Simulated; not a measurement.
An input meant for the cluster Te2As⁺ (charge 1, singlet).

```yaml
crystal:
  periodic: [false, false, false]
  atoms:
    - {symbol: As, position_ang: [-0.556281, 0.145502, 1.209098]}
    - {symbol: Te, position_ang: [0.725685, -1.371552, -0.242350]}
    - {symbol: Te, position_ang: [-0.169405, 1.226050, -0.966748]}
basis:
  gaussian: {orbitals: def2-SVP, final_grid: {core_spheres: 1, valence_spheres: 1, degree: 1}}
total_charge: 1
hamiltonian: {xc: {name: PBE}}
scf: {omitted_lower_state_checks: [starts]}
```

```sh
$ dft run in.yaml --threads 4 --pin off --events-out ev --progress --plain --max-ram 3916MiB
```

Shortened log:

```
Functional definition: PBE
1003 factors; their error is unknown
mean field evaluation 1: about -75403.4182 eV, gradient 1.9e1 eV
mean field evaluation 2: about -75402.9002 eV, gradient 2.3e1 eV
mean field evaluation 4: about -75404.5914 eV, gradient 4.7e0 eV
mean field evaluation 8: about -75220.0075 eV, gradient 3.6e2 eV
mean field evaluation 16: about -75521.9833 eV, gradient 4.3e-1 eV
mean field evaluation 32: about -75560.0102 eV, gradient 1.8e1 eV
mean field -75585.76155677 eV, -2777.7255033421 hartree, gradient 2.3e-5 eV, S^2 0.000000; 0 other end points of the search recorded, 0 dependent functions left out
reference -75585.76160933 eV, -2777.7255052736 hartree; 40, 40 occupied and 44, 44 virtual orbitals, 1003 factors
Total energy: -75585.76160933 eV, -2777.7255052736 hartree
Checks for a lower state left out: starts
```

In this input the integration grid is far too coarse. The calculation finished and met its thresholds. The result belongs to that input, not to the species as meant.

In the def2 sets Te takes a core potential; there is no spin–orbit coupling.

The run behind this (3 atoms in its input) needed 1.4 s on 4 threads of Arm Neoverse V1. The host was shared with other jobs. The program was a development build.
